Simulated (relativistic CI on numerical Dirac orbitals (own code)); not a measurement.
# What each ingredient does to the levels of Mc54+

Base calculation: Dirac-Coulomb-Breit CI, orbitals from a KLI potential per configuration, a model potential for QED, unscaled Slater integrals.

Configurations in the expansion (outside the closed core [Kr]): 4d¹⁰4f¹⁴5s, 4d¹⁰4f¹⁴5p, 4d¹⁰4f¹⁴5d, 4d¹⁰4f¹³5s², 4d¹⁰4f¹⁴5f, 4d¹⁰4f¹⁴5g, 4d¹⁰4f¹²5s5p², 4d¹⁰4f¹³5s5p, 4d¹⁰4f¹³5p², 4d¹⁰4f¹²5s²5p, 4d¹⁰4f¹²5s5d², 4d⁹4f¹⁴5s², 4d¹⁰4f¹³5p5d, 4d¹⁰4f¹⁴6s, 4d¹⁰4f¹³5s5d, 4d¹⁰4f¹²5s²5d. Levels of other configurations are missing.

Variants: (1) valence Slater integrals scaled by 0.9; (2) QED terms removed. Shifts of the energy above 4d¹⁰4f¹⁴5s ²S1/2, in eV, for the lowest level and the first level of each name with at least 55 % of one term (blank where a level changes its place among those of its configuration and J or its character, or is not in the variant):

```
                Level     Base   Δ(1)   Δ(2)
     4d¹⁰4f¹⁴5s ²S1/2     0.00   0.00   0.00
    4d¹⁰4f¹⁴5p ²P°1/2   120.78  -0.02  +1.98
   4d¹⁰4f¹³5s² ²F°7/2   423.44  +0.20  -3.01
    4d¹⁰4f¹⁴5p ²P°3/2   456.76  -0.02  +2.07
   4d¹⁰4f¹³5s² ²F°5/2   467.19  +0.18  -3.15
   4d¹⁰4f¹³5s5p ⁴G5/2   574.84  +0.97  -1.15
     4d¹⁰4f¹⁴5d ²D3/2   637.62  -0.02  +2.77
     4d¹⁰4f¹⁴5d ²D5/2   693.37  -0.01  +2.68
  4d¹⁰4f¹³5s5p ⁴G11/2   869.51  +0.69  -0.92
   4d¹⁰4f¹³5s5p ²D3/2   871.85  +0.49  -0.92
   4d¹⁰4f¹³5s5p ⁴D1/2   911.54  +0.88  -1.06
    4d¹⁰4f¹⁴5f ²F°5/2   911.84  -0.02  +2.83
   4d¹⁰4f¹³5s5p ⁴D3/2   914.00  +0.62  -1.06
    4d¹⁰4f¹⁴5f ²F°7/2   927.82  -0.02  +2.77
   4d¹⁰4f¹³5s5p ²F5/2   932.00         -1.06
     4d⁹4f¹⁴5s² ²D5/2   984.25  -0.49  -2.74
 4d¹⁰4f¹²5s²5p ²P°1/2   993.73  -1.73  -4.04
  4d¹⁰4f¹³5p² ²H°11/2   998.77  +0.54  +1.06
   4d¹⁰4f¹³5p² ²P°3/2   998.91  +0.58  +1.06
   4d¹⁰4f¹³5p² ²D°5/2  1000.39  +0.40  +1.07
   4d¹⁰4f¹³5p² ²G°9/2  1003.15  +0.10  +1.06
4d¹⁰4f¹²5s²5p ²K°13/2  1022.87  -0.57  -4.17
```

At this charge energies of transitions that change n are usually good to better than 1 %, and those within a shell (Δn = 0) to a few per cent.

Ionisation energy from the two ground configurations alone: base 2857.77 eV; QED terms removed 2860.52 eV.

LS names give the leading component of a level, which can be under half, so a name can repeat, a term be missing and a line seem to break the LS rules.

Cost: 3 timed runs behind this needed 2.9 to 3.2 s of wall time each, on one thread (processor not recorded).
